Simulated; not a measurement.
## Ligand exchange: BH2(CH3) + In(CH3)2(NH2) → BH2(NH2) + In(CH3)3

Gas-phase species: BH2(CH3), singlet; In(CH3)2(NH2), singlet; BH2(NH2), singlet; In(CH3)3 (trimethylindium (TMIn)), singlet. The partners trade CH3 for NH2: B–CH3 and In–NH2 bonds give way to B–NH2 and In–CH3.

Shapes, held fixed at every level: PBE0-D4/def2-TZVP. Programs: an electronic-structure code. Electronic energies: no zero-point or thermal term.

```json
{"level": "HF/def2-TZVPP", "kind": "Hartree–Fock", "ΔE (kJ/mol)": "-93.0", "less CCSD(T)/def2-TZVPP": "+9.1"}
{"level": "PBE-D4/def2-TZVPP", "kind": "GGA", "ΔE (kJ/mol)": "-104.1", "less CCSD(T)/def2-TZVPP": "-2.0"}
{"level": "B3LYP-D4/def2-TZVPP", "kind": "global hybrid", "ΔE (kJ/mol)": "-101.8", "less CCSD(T)/def2-TZVPP": "+0.3"}
{"level": "B2PLYP/def2-TZVPP", "kind": "double hybrid", "ΔE (kJ/mol)": "-100.9", "less CCSD(T)/def2-TZVPP": "+1.2"}
{"level": "MP2/def2-SVP", "kind": "perturbation theory", "ΔE (kJ/mol)": "-111.8", "less CCSD(T)/def2-TZVPP": "-9.7"}
{"level": "CCSD/def2-SVP", "kind": "coupled cluster or CI", "ΔE (kJ/mol)": "-111.1", "less CCSD(T)/def2-TZVPP": "-9.0"}
{"level": "CCSD(T)/def2-TZVPP", "kind": "coupled cluster or CI", "ΔE (kJ/mol)": "-102.1", "less CCSD(T)/def2-TZVPP": "0.0"}
```

The highest level, CCSD(T)/def2-TZVPP, gives ΔE = -102.1 kJ/mol; the levels span -111.8 to -93.0. The column of differences is taken from that level and isn't an error. No measured value is set beside it here. For atoms past krypton def2 sets carry core potentials with scalar relativity. Outer-core shells of In are correlated, in sets that cover them unevenly.

Timing: 23 timed runs behind this (inputs of 6 to 13 atoms) needed 0.35 s to 6.6 min of wall time each (median 4.6 s), on 2 to 4 threads of Arm Neoverse V2 (where recorded). For example: PBE-D4/def2-TZVPP single point (4 runs), 0.7 to 4.5 s each; CCSD(T)/def2-TZVPP single point (4 runs), 2.1 s to 6.6 min each. The times give a sense of scale, and aren't a controlled comparison. Some hosts were shared, so the times are rough. The program was a development build.
